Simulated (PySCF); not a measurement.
Order these species by their calculated properties.

Each SMILES stands for a single optimised conformer of the isolated species, non-relativistic unless stated. Electronic properties by PySCF.

The conformers computed, where there is a choice (atom-mapped SMILES and torsion angles):
- `[CH:1]#[C:2]/[CH:3]=[CH:4]/[C:5]([Cl:6])=[CH:7]/[SiH2:8][CH:9]=[CH2:10]`: C3–C4–C5–Cl6 -1°, C5–C7–Si8–C9 -64°, C7–Si8–C9–C10 131°
- `[CH:1]#[C:2][C@@H:3]([Cl:4])[CH:5]=[C:6]=[CH:7][SiH2:8][CH:9]=[CH2:10]`: C2–C3–C5–C6 133°, C6–C7–Si8–C9 -66°, C7–Si8–C9–C10 77°
- `[CH3:1][C:2]([SiH3:3])([SiH3:4])[O:5][C:6]([F:7])([F:8])[F:9]`: C1–C2–O5–C6 85°, C2–O5–C6–F7 -50°
- `[CH2:1]=[C:2]([CH3:3])/[CH:4]=[N:5]\[SiH2:6][C:7](=[CH2:8])[CH3:9]`: C1–C2–C4–N5 -32°, C4–N5–Si6–C7 99°, N5–Si6–C7–C8 -20°
- `[CH2:1]=[C:2]([SiH2:3]/[N:4]=[CH:5]/[CH3:6])[CH:7]1[CH2:8][CH2:9]1`: C1–C2–Si3–N4 15°, C2–Si3–N4–C5 -122°, C1–C2–C7–C8 150°
- `[CH:1]#[C:2]/[CH:3]=[C:4](\[C:5]#[CH:6])[CH2:7][SiH2:8][CH2:9][Cl:10]`: C3–C4–C7–Si8 -101°, C4–C7–Si8–C9 52°, C7–Si8–C9–Cl10 62°
- `[CH3:1][NH:2][C:3](=[O:4])[SiH2:5]/[CH:6]=[CH:7]/[SiH3:8]`: C1–N2–C3–O4 0°, N2–C3–Si5–C6 -122°, C3–Si5–C6–C7 -21°
- `[CH:1]#[C:2]/[CH:3]=[C:4]1\[C:5](=[CH2:6])[CH2:7][C@H:8]1[SiH2:9][Cl:10]`: C7–C8–Si9–Cl10 -69°
- `[CH2:1]=[C:2]1[CH2:3][CH2:4]/[C:5]1=[CH:6]\[CH2:7][SiH2:8][NH2:9]`: C5–C6–C7–Si8 100°, C6–C7–Si8–N9 -55°, H–N9–Si8–C7 180°, H–N9–Si8–C7 41°
- `[CH:1]#[C:2][SiH2:3][O:4][Si@@H:5]([CH3:6])[NH:7][CH3:8]`: C2–Si3–O4–Si5 52°, Si3–O4–Si5–C6 -37°, O4–Si5–N7–C8 50°

Question: Rank by HOMO energy, highest first (PBE0/pcSseg-1 at GFN2-xTB geometries).
A. `C=C(C)/C=N\[SiH2]C(=C)C`
B. `C#C[C@@H](Cl)C=C=C[SiH2]C=C`
C. `C#C/C=C/C(Cl)=C/[SiH2]C=C`
D. `FC(OC([SiH3])(C)[SiH3])(F)F`

Answer: A (-6.72 eV), C (-6.84 eV), B (-7.45 eV), D (-8.57 eV).

Question: By how much do the two ends of that ranking differ?

Answer: By 1.85 eV, between `C=C(C)/C=N\[SiH2]C(=C)C` and `CC([SiH3])([SiH3])OC(F)(F)F`.

Question: Rank by smallest rotational constant, highest first (GFN2-xTB).
A. `C#C/C=C(\C#C)C[SiH2]CCl`
B. `CC([SiH3])([SiH3])OC(F)(F)F`
C. `C=C(C)/C=N\[SiH2]C(=C)C`
D. `C/C=N/[SiH2]C(=C)C1CC1`
E. `C#C[C@@H](Cl)C=C=C[SiH2]C=C`

Answer: B (0.758 GHz), C (0.640 GHz), D (0.574 GHz), A (0.485 GHz), E (0.402 GHz).

Question: Give the two extremes of that set in cm⁻¹.

Answer: `C#C[C@@H](Cl)C=C=C[SiH2]C=C`: 0.0134 cm⁻¹; `CC([SiH3])([SiH3])OC(F)(F)F`: 0.0253 cm⁻¹.

Question: Rank by HOMO–LUMO gap, highest first (PBE0/pcSseg-1 at GFN2-xTB geometries).
A. `C#C[C@@H](Cl)C=C=C[SiH2]C=C`
B. `CNC(=O)[SiH2]/C=C/[SiH3]`
C. `CC([SiH3])([SiH3])OC(F)(F)F`
D. `C#C/C=C/C(Cl)=C/[SiH2]C=C`
E. `C(=C(\C[SiH2]CCl)C#C)/C#C`

Answer: C (8.68 eV), A (6.38 eV), B (6.12 eV), E (5.05 eV), D (4.72 eV).

Question: By how much do the two ends of that ranking differ?

Answer: By 3.96 eV, between `CC([SiH3])([SiH3])OC(F)(F)F` and `C#C/C=C/C(Cl)=C/[SiH2]C=C`.

Question: Rank by dipole moment, lowest first (PBE0/pcSseg-1 at GFN2-xTB geometries).
A. `[SiH2](Cl)[C@H]1/C(=C/C#C)C(=C)C1`
B. `C(/[SiH2]C(=O)NC)=C\[SiH3]`
C. `C=C1CC/C1=C\C[SiH2]N`
D. `C#C[SiH2]O[Si@@H](C)NC`
E. `CC([SiH3])([SiH3])OC(F)(F)F`
F. `C#C[C@@H](Cl)C=C=C[SiH2]C=C`

Answer: C (0.67 D), A (1.12 D), D (1.38 D), F (1.67 D), E (2.80 D), B (3.39 D).

Question: Give the two extremes of that set in atomic units.

Answer: `C=C1CC/C1=C\C[SiH2]N`: 0.27 au; `CNC(=O)[SiH2]/C=C/[SiH3]`: 1.33 au.

Timing: 10 timed runs behind this (PBE0/pcSseg-1 NMR shielding; inputs of 18 to 22 atoms) took 35 s to 2.5 min of wall time each (median 90 s), on one thread of various Arm Neoverse and Intel Xeon processors. The hosts were shared with other jobs.
